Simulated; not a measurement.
Species: Np III. Configuration: [Rn] 5f5.

Method: scalar-relativistic Kohn-Sham, PBE, spin-polarised, spherical densities, finite nucleus; open shells are filled with parallel spins first (spin-orbit coupling, left out, can overturn this in heavy ions); Fermi nuclear charge, rms radius 5.7436 fm; computed with a radial shooting solver on a logarithmic mesh with Libxc functionals.

Energy parts (eV):
| part | energy |
|---|---|
| total | -782267.49 |
| kinetic | 922867.56 |
| electron-nucleus | -1981921.72 |
| Hartree | 289875.47 |
| exchange-correlation | -13088.80 |

Orbitals (lengths in bohr, moments of r in powers of bohr):
orbital  occ.  eigenvalue (eV)       <r^4>
1s down     1        -119033.4   1.850e-07
1s up       1        -119033.4   1.850e-07
2s up       1        -22359.26  0.00002520
2s down     1        -22359.25  0.00002520
2p up       3        -18521.36  0.00002316
2p down     3        -18521.35  0.00002316
3s up       1        -5673.142   0.0008881
3s down     1        -5672.707   0.0008880
3p up       3        -4609.934    0.001067
3p down     3        -4609.480    0.001067
3d up       5        -3699.403   0.0008248
3d down     5        -3699.052   0.0008246
4s up       1        -1462.176     0.01785
4s down     1        -1461.893     0.01785
4p up       3        -1114.778     0.02490
4p down     3        -1114.545     0.02489
4d up       5        -769.3493     0.03121
4d down     5        -769.0949     0.03118
4f up       7        -405.1994     0.03543
4f down     7        -404.7856     0.03533
5s up       1        -334.3284      0.3199
5s down     1        -332.8932      0.3171
5p up       3        -226.6426      0.5306
5p down     3        -224.7023      0.5248
5d up       5        -114.4229       1.097
5d down     5        -111.9388       1.085
6s up       1         -61.1770       7.858
6s down     1         -58.4372       8.136
6p up       3         -35.7403       19.26
6p down     3         -33.5697       20.68
5f up       5         -15.2568       14.97
5f down     0         -12.6665       19.90

The highest occupied level is 5f up at -15.257 eV. Spin moment in Bohr magnetons: 5. Summed over all electrons, <r^2> = 57.43 bohr^2, which gives a Langevin (diamagnetic) susceptibility term of -45.5 x 10^-6 cm^3/mol. The density falls to 0.001 e/bohr^3 at r = 3.78 bohr. For comparison, the ionisation energy in NIST's Atomic Spectra Database is 19.7 eV (semi-empirical). In exact Kohn-Sham theory the highest level is minus the ionisation energy, but local and semilocal functionals leave it too shallow, through self-interaction and a potential that decays too fast; potentials with the right tail come closer.

Timing: the calculation behind this took 0.28 s (wall time) on one thread (processor not recorded).
